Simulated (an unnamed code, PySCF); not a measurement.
H$_{2}$Cl$_{2}$F$_{2}$Si$_{2}$ (SMILES F[SiH](F)[SiH](Cl)Cl), singlet, geometry from GFN2-xTB, with bond 8-4 at 1.4 times its length. Base run: CASSCF(6,6)/STO-3G in PySCF.

The PySCF input:
```python
from pyscf import gto, scf, mcscf
import numpy

mol = gto.Mole()
mol.atom = '''
    Si   -1.589600   -0.009763    0.342242
    F    -2.194508   -1.486524    0.234369
    F    -2.101415    0.623519   -1.033966
    Si    0.704392   -0.160495    0.480713
    Cl    1.571685   -1.078163   -1.089051
    Cl    1.505073    1.689571    0.655204
    H    -2.358429    0.656470    1.372941
    H     1.271912   -1.195447    2.156169
'''
mol.basis = 'sto-3g'
mol.charge = 0
mol.spin = 0
mol.verbose = 4
mol.build()

mf = scf.RHF(mol)
mf.kernel()
mc = mcscf.CASSCF(mf, 6, 6)
mc.fix_spin_(ss=0.0)
mc.kernel()
occ = numpy.linalg.eigvalsh(mc.fcisolver.make_rdm1(mc.ci, mc.ncas, mc.nelecas))[::-1]
ss = mc.fcisolver.spin_square(mc.ci, mc.ncas, mc.nelecas)[0]
print('natural occupations', occ.round(4), ' <S^2>', round(ss, 4))
```

Programs used: unnamed code, PySCF; a row that names a program was run with it.

The base run was repeated with changes; each row names its change, and settings that it needs were set with it.

```tsv
change	ΔE vs base (mEh)	natural occupations	<S^2> of the state	outcome
base	0.000	1.99 1.98 1.87 0.13 0.02 0.02	0.00	converged
correction = SC-NEVPT2	-83.946	1.99 1.98 1.87 0.13 0.02 0.02	0.00	converged
state_average = 2 states	-	-	-	not converged
code = unnamed; correction = SC-NEVPT2, all electrons	-86.636	-	-	converged
active space = 6 electrons, 7 orbitals	(withheld)	(withheld)	0.00	converged
solver = newton	0.000	1.99 1.98 1.87 0.13 0.02 0.02	0.00	converged
active space = 8 electrons, 8 orbitals	-13.588	1.98 1.98 1.98 1.87 0.13 0.02 0.02 0.02	0.00	converged
fix_spin_ = off	0.000	1.99 1.98 1.87 0.13 0.02 0.02	0.00	converged
active space = 4 electrons, 4 orbitals	(withheld)	(withheld)	0.00	converged
orbitals = fixed (CASCI)	(withheld)	(withheld)	0.00	converged
start = MP2 natural orbitals	-11.719	1.98 1.97 1.87 0.13 0.03 0.02	0.00	converged
```

Problem. Complete the blanks.

Solution. 
- active space = 6 electrons, 7 orbitals, ΔE vs base (mEh): -1.940
- active space = 6 electrons, 7 orbitals, natural occupations: 1.98 1.98 1.87 0.13 0.02 0.02 0.00
- active space = 4 electrons, 4 orbitals, ΔE vs base (mEh): 11.044
- active space = 4 electrons, 4 orbitals, natural occupations: 1.98 1.87 0.13 0.02
- orbitals = fixed (CASCI), ΔE vs base (mEh): 39.834
- orbitals = fixed (CASCI), natural occupations: 2.00 2.00 1.93 0.07 0.00 0.00

Active orbitals are taken around the Fermi level unless the row says otherwise; CASSCF can end in different local minima, and two programs can end on different orbitals. State-averaged rows give the lowest state.
